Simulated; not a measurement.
Someone proposes this structure and relaxes it. [H7OSi2]+ (intended: SMILES [SiH3][OH+][SiH3]), flat 2D drawing taken as the geometry; pre-relaxed with PBE/def2-TZVP. The geometry shown is the pre-relaxed one.

```xyz
10

Si     1.8471     0.1690     0.0000
O      0.0000    -0.5115     0.0000
Si    -1.8471     0.1686     0.0000
H      3.2703     0.6732     0.0000
H      2.1195    -1.3069     0.0000
H      1.1145     1.4684     0.0000
H      0.0001    -1.4943     0.0000
H     -3.2704     0.6725     0.0000
H     -2.1193    -1.3074     0.0000
H     -1.1149     1.4682     0.0000
```
Charge +1, spin multiplicity 1.

Method: frozen-core MP2/def2-TZVP, restricted.

After 7 energy evaluations the energy has fallen by 0.91 kcal/mol and the intended bonds are there. The end point (C2v): saddle of order 2, 1008i, 940i cm⁻¹. The lowest imaginary mode moves mainly H4, H8, H9, H5, H10. The symmetry of the start probably held the run here.
Followed downhill from there, the structure relaxes by a further 116.6 kcal/mol and now the bonds are those of the previous point (now against before: O–Si 1.80 against 1.94 Å; sorted bond angles differing by up to 76°). The end point (C2v): saddle of order 2, 70i, 50i cm⁻¹. The lowest imaginary mode moves mainly H6, H10, H8, H4, H9.
Pushed off the saddle, the structure relaxes by a further 0.44 kcal/mol and now the bonds are those of the previous point (now against before: another conformation, H–Si–O–Si torsions 2/58/62/117/122/178° against 1/119/121°). The end point (C1): minimum.

Final geometry:
```xyz
10

Si     1.6152     0.1906     0.0526
O      0.0066    -0.5966     0.1367
Si    -1.6077     0.1346    -0.1653
H      2.1775    -0.0058     1.3884
H      2.3083    -0.5179    -1.0230
H      1.1935     1.5568    -0.2622
H     -0.0065    -1.5404     0.3727
H     -1.7069     1.1770     0.8556
H     -2.4797    -1.0249     0.0241
H     -1.5000     0.6320    -1.5365
```

Bonds are judged by distance (1.2 times the sum of covalent radii, 1.32 for bridging hydrogen, 1.5 where pieces are held stiffly; atoms across a flat four-ring of two O, N, S or halogen bridges, and doubly bridged s-block atoms, are not joined).
